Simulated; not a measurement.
The numbers below are computed, except where a source is named.
The technetium ion Tc+, configuration [Kr] 4d5 5s0.75 5p0.25 (fractional occupations, a model configuration). Code: a radial shooting solver on a logarithmic mesh with Libxc functionals. Model: Dirac Kohn-Sham, PBE, spin-unpolarised, spherical densities, finite nucleus; open shells fill j = l - 1/2 first; Fermi nuclear charge, rms radius 4.4112 fm.

Radial electron density D(r) = 4 pi r^2 rho(r):

| r (bohr) | D(r) (e/bohr) |
|---|---|
| 0.001343 | 1.544 |
| 0.001806 | 2.603 |
| 0.002428 | 4.329 |
| 0.003265 | 7.067 |
| 0.004389 | 11.26 |
| 0.005901 | 17.34 |
| 0.007934 | 25.55 |
| 0.01067 | 35.49 |
| 0.01434 | 45.61 |
| 0.01913 | 52.91 |
| 0.02572 | 54.83 |
| 0.03458 | 50.91 |
| 0.04649 | 46.68 |
| 0.0625 | 50.57 |
| 0.08403 | 62.39 |
| 0.113 | 67.25 |
| 0.1519 | 54.95 |
| 0.2042 | 42.97 |
| 0.2724 | 48.37 |
| 0.3662 | 50.60 |
| 0.4923 | 31.57 |
| 0.6619 | 14.51 |
| 0.89 | 12.64 |
| 1.197 | 11.29 |
| 1.609 | 6.078 |
| 2.163 | 2.437 |
| 2.908 | 0.9683 |
| 3.878 | 0.3490 |
| 5.214 | 0.08196 |
| 7.011 | 0.01046 |
| 9.426 | 0.0005766 |

D(r) has 4 maxima, at r = 0.0241, 0.106, 0.330, 0.972 bohr, and minima at 0.0484, 0.213, 0.796 bohr, inside which lie 2.05, 11.11, 29.23 electrons.

Run time: the calculation behind this took 0.14 s of wall time on one thread (processor not recorded).
